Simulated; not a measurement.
```yaml
crystal:
  periodic: [false, false, false]
  atoms:
    - {symbol: Os, position_ang: [0.271788, 0.114804, -0.429084]}
    - {symbol: C, position_ang: [0.666692, -1.133736, 1.480227]}
    - {symbol: C, position_ang: [-0.558362, -0.366729, 1.537422]}
    - {symbol: C, position_ang: [-0.150659, 1.018112, 1.641582]}
    - {symbol: C, position_ang: [1.293153, 1.059739, 1.869829]}
    - {symbol: C, position_ang: [1.785972, -0.239935, 1.755861]}
    - {symbol: H, position_ang: [0.725546, -2.228031, 1.424411]}
    - {symbol: H, position_ang: [-1.578041, -0.760882, 1.621816]}
    - {symbol: H, position_ang: [-0.829003, 1.874845, 1.745422]}
    - {symbol: H, position_ang: [1.887232, 1.975420, 1.975546]}
    - {symbol: H, position_ang: [2.841458, -0.538298, 1.765177]}
    - {symbol: Cl, position_ang: [2.205553, 1.135325, -1.441545]}
    - {symbol: P, position_ang: [-1.224732, 1.304333, -1.529906]}
    - {symbol: F, position_ang: [-1.322923, 2.860230, -1.132050]}
    - {symbol: F, position_ang: [-2.780470, 0.940611, -1.340538]}
    - {symbol: F, position_ang: [-1.247754, 1.459242, -3.127028]}
    - {symbol: P, position_ang: [-0.329473, -1.624936, -1.657351]}
    - {symbol: F, position_ang: [0.713335, -2.363676, -2.636853]}
    - {symbol: F, position_ang: [-1.570808, -1.547651, -2.679198]}
    - {symbol: F, position_ang: [-0.798515, -2.938805, -0.843733]}
basis:
  gaussian: {orbitals: def2-TZVP, initial_orbitals: start.molden}
magnetization: {spin_polarized: true, initial_magnetization: 2}
hamiltonian: {xc: pbe0, dispersion: d4}
scf: {omitted_lower_state_checks: [starts]}
output: {orbitals: {seedname: orbitals}}
```

The file start.molden holds the orbitals of an earlier run on this structure, at another level or in another basis.

```sh
$ dft run in.yaml --threads 6 --pin off --events-out ev --progress --plain --max-ram 7833MiB
```

**Question.** Does this run fit into the memory that it is given?

**Answer.** No. It has 522 basis functions, and the program plans for 10 GiB where 8 GiB are given.

Cost: the PBE0-D4/def2-TZVP single point behind this (20 atoms in its input) lasted 15 s of wall time on 6 threads of Intel Xeon at 2.5 GHz. The host was shared with other jobs. The program was a development build.
